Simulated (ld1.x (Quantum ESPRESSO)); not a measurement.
## Ac (Z = 89): excitation energies, all-electron against RRKJ

* Element: Ac
* Generator: ld1.x (Quantum ESPRESSO) 7.5
* Type: norm-conserving RRKJ (Kleinman–Bylander form)
* Functional: PBE
* Relativity: scalar-relativistic
* Frozen core: [Xe] 4f14 5d10
* Valence charge: 11
* Reference configuration: 6s2 6p6 6d1 7s2 7p0
* Partial waves: 6s (bound): rc 2.60 bohr; 6p (bound): rc 2.55 bohr; 5f channel at -0.05 Ry: rc 2.85 bohr; 6d (bound): rc 2.85 bohr
* Local potential: the d channel
* Core correction: a·sin(br)/r model core, default radius (core density twice the valence density)
* rho0: 0.001

Occupied shells without a wave of their own: 7s. They enter only through the test configuration that unscreens the potential, and ld1.x also counts them in the model core charge.

Energies are relative to the spin-unpolarised reference configuration 6s2 6p6 6d1 7s2 7p0; without spin polarisation the order of configurations can differ from experiment.

ld1.x takes every shell without a wave as core, so the model core holds the 7s electrons as well and exchange and correlation see them twice. This cancels in the reference configuration, but the file is broken for other ones, and its errors say nothing about a proper core correction.

| valence configuration | charge | ΔE all-electron (eV) | error AE − PS (meV) |
| --- | --- | --- | --- |
| 6s2 6p6 6d1 7s1 7p0 | +1 | 6.259 | -570 |
| 6s2 6p6 6d1 7s0 7p0 | +2 | 17.509 | -1704 |
| 6s2 6p6 6d0 7s0 7p0 | +3 | 34.590 | -2480 |
| 6s2 6p6 6d1 7s0 7p2 | 0 | 5.823 | -944 |
| 6s2 6p6 6d0 7s2 7p1 | 0 | 1.422 | +2.4 |
| 6s2 6p6 6d1 7s1 7p1 | 0 | 2.840 | -396 |
| 6s2 6p6 6d2 7s1 7p0 | 0 | 1.745 | -338 |

Levels in the configuration 6s2 6p6 6d1 7s1 7p1:

```csv
level,all-electron (eV),pseudo (eV)
6s,-41.902,-42.109
6p,-21.402,-21.554
6d,-3.193,-3.283
7s,-4.690,-5.168
7p,-1.773,-1.782
```

The potential misses its own reference levels by up to 0.3 eV.

Time and hardware: the calculation behind this took 3 s on one thread (processor not recorded).
